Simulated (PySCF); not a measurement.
## Ionisation energy of At⁺ by level of theory

At⁺ [Xe] 4f14 5d10 6s2 6p4 (3P) → At²⁺ [Xe] 4f14 5d10 6s2 6p3 (4S), as a difference of total energies. All numbers are calculated (PySCF 2.14, a scalar-relativistic core potential, in aug-cc-pVTZ-PP with ECP60MDF (6s5p4d2f, 55 functions)). Correlated levels: valence: 5s2 5p6 5d10 frozen. The calculations carry no spin-orbit coupling.

```json
{"method": "UHF", "ionisation energy (eV)": "16.642"}
{"method": "LDA", "ionisation energy (eV)": "18.059"}
{"method": "PBE", "ionisation energy (eV)": "17.720"}
{"method": "PBE0", "ionisation energy (eV)": "17.721"}
{"method": "r2SCAN", "ionisation energy (eV)": "17.667"}
{"method": "B3LYP", "ionisation energy (eV)": "17.917"}
{"method": "BP86", "ionisation energy (eV)": "17.912"}
{"method": "wB97X", "ionisation energy (eV)": "18.003"}
{"method": "LC-wPBE", "ionisation energy (eV)": "17.777"}
{"method": "MP2 (valence)", "ionisation energy (eV)": "17.259"}
{"method": "SCS-MP2 (valence)", "ionisation energy (eV)": "17.317"}
```

**Question.** How much does correlation contribute at MP2 (valence)?

**Answer.** 17.259 − (16.642) = 0.617 eV, measured against UHF.

Spin-orbit coupling is strong in these open shells (close to jj coupling). The scalar numbers leave it out and a first-order estimate fails, so it can dominate the gap to the real levels.

Errors of the correlated levels include the incompleteness of this basis and the frozen core.

For comparison: 17.88 ± 0.02 eV (semi-empirical (NIST evaluation); NIST Atomic Spectra Database, ionization energies).
